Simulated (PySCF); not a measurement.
At2 from Hartree–Fock to correlated methods

State: ¹Σg⁺ (singlet), closed shell. Set-up: PySCF, scalar-relativistic core potentials, basis sets At def2-SVP with ECP60. De refers to At + At in their high-spin ground configurations, without counterpoise correction.

| Level | Re (Å) | ωe (cm⁻¹) | De (eV) |
| --- | --- | --- | --- |
| RHF | 2.884 | 163 | 0.346 |
| RHF-MP2 | 2.903 | 156 | 1.41 |
| RHF-SCS-MP2 | 2.916 | 152 | 1.31 |
| RHF-CCSD | 2.925 | 149 | 1.27 |
| RHF-CCSD(T) | 2.934 | 145 | 1.36 |
| PBE | 2.905 | 149 | 1.92 |
| revPBE | 2.918 | 146 | 1.72 |
| BP86 | 2.912 | 147 | 1.87 |
| r²SCAN | 2.891 | 154 | 1.70 |
| PBE0 | 2.874 | 158 | 1.70 |
| B97-3 | 2.893 | 154 | 1.53 |
| ωB97X | 2.878 | 162 | 1.47 |

The bond length runs from 2.874 Å (PBE0) to 2.934 Å (RHF-CCSD(T)). De spans 0.35 eV (RHF, mean field) to 1.92 eV (PBE, GGA). Correlation at CCSD(T) changes the Hartree–Fock bond energy by +1.01 eV; the triples alone change it by +0.09 eV.

Correlated steps freeze 8 core orbitals. Correlated levels converge slowly with the basis: in double zeta they bind strong bonds too weakly, by up to about 1 eV, and carry superposition errors of some tenths. These are scalar-relativistic numbers at best; spin–orbit coupling would shift them, the dissociation energy most. Where the molecule has an RHF reference, its open-shell atoms are computed with UHF.
